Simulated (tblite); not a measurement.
Compound: C6H9NSSi.
Structure used (GFN2-xTB), in Å, numbered top down from 1:
```xyz
18
C6H9NSSi angstrom
C     -2.839   -0.749    0.262
S     -1.202   -1.541    0.233
Si     0.086    0.169    0.046
C      1.844   -0.363   -0.235
C      2.219   -1.645   -0.304
C      3.555   -2.029   -0.516
N      4.647   -2.335   -0.690
C     -0.293    1.809    0.900
C     -0.538    1.821   -0.620
H     -3.562   -1.543    0.414
H     -2.889   -0.040    1.081
H     -3.023   -0.257   -0.688
H      2.592    0.410   -0.342
H      1.504   -2.450   -0.199
H      0.511    2.438    1.252
H     -1.172    1.919    1.519
H     -1.567    1.936   -0.929
H      0.117    2.457   -1.197
```

Calculated harmonic vibrations of the isolated species, GFN2-xTB (tblite), most abundant isotopes, no scaling. Against measured fundamentals such values can be off by several per cent, at times by over 20. One conformer, not necessarily the lowest.

Harmonic wavenumbers (cm⁻¹): 25.7, 59.5, 72.3, 96.3, 117.5, 127.6, 162.8, 165.6, 194.4, 203.8, 296.5, 436.9, 446.9, 527.1, 662.9, 683.6, 724.0, 728.4, 729.6, 751.2, 825.3, 876.0, 946.1, 958.0, 979.3, 1020.2, 1028.3, 1052.9, 1076.7, 1152.9, 1179.5, 1268.6, 1319.9, 1430.0, 1442.9, 1455.6, 1456.9, 1605.8, 2360.5, 3038.3, 3046.5, 3053.4, 3059.9, 3059.9, 3066.3, 3066.9, 3073.5, 3088.9.

A = 1986, B = 614.9, C = 490.0 MHz; mass 155.022 u (most abundant isotopes); point group C1, symmetry number 1.

**Question.** Zero-point energy?

**Answer.** Half the sum of the wavenumbers: 29101 cm⁻¹ = 348.12 kJ/mol.

**Question.** What is S at 298.15 K and 1 bar for an ideal gas of classical rigid rotors and harmonic oscillators?

**Answer.** Translation 171.76, rotation 128.30, vibration 168.48: S = 468.5 J/(mol K).

**Question.** And Cp and H(298.15 K) − H(0)?

**Answer.** Cp = 177.87 J/(mol K), of which vibrations give 144.61 (their classical limit is 48 R = 399.1); H(298.15 K) − H(0) = 34.26 kJ/mol without the zero-point energy, 24.34 from vibrations.

**Question.** Which modes carry the vibrational entropy at 298.15 K?

**Answer.** 25.7 cm⁻¹: 25.67; 59.5 cm⁻¹: 18.72; 72.3 cm⁻¹: 17.11; 96.3 cm⁻¹: 14.76; 117.5 cm⁻¹: 13.14; 127.6 cm⁻¹: 12.48 J/(mol K); the other 42 give 66.59 together.

**Question.** Blend soft modes into free rotors: weight 1/[1 + (100 cm⁻¹/ν̃)⁴] for the oscillator and the rest for a rotor with moment μB/(μ + B), μ = h/(8π²ν), B = 10⁻⁴⁴ kg m². What vibrational entropy results?

**Answer.** 150.74 J/(mol K) in place of 168.48, which changes −T·S at 298.15 K by +5.29 kJ/mol.

**Question.** How do the functions run with temperature in this model?

**Answer.** 
| T (K) | S (J/(mol K)) | Cp (J/(mol K)) | H − H(0) (kJ/mol) | G − H(0) (kJ/mol) | ln q(vib) |
| --- | --- | --- | --- | --- | --- |
| 150 | 368.9 | 119.7 | 12.28 | -43.05 | 5.18 |
| 250 | 438.9 | 158.5 | 26.16 | -83.58 | 8.83 |
| 400 | 526.2 | 215.5 | 54.34 | -156.14 | 13.68 |
| 600 | 624.7 | 270.3 | 103.31 | -271.53 | 19.54 |
| 900 | 744.9 | 321.6 | 192.74 | -477.67 | 27.33 |

q(vib) and H(0) count from the zero-point level.

**Question.** What must be added to the electronic energy to get the Gibbs energy at 298.15 K and 1 bar?

**Answer.** ZPE + [H(298.15 K) − H(0)] − T·S = 348.12 + 34.26 − 139.69 = 242.69 kJ/mol.

Hindered rotation and anharmonicity are outside this model. Other conformers, if any are populated, would add a mixing term that is left out. The structure is chiral; the term R ln 2 for an equal mix with its mirror image is left out.

The GFN2-xTB harmonic vibrations run behind this (18 atoms in its input) took 2.8 s of wall time on one thread of Intel Xeon at 2.5 GHz. The host was shared, so the time is rough.
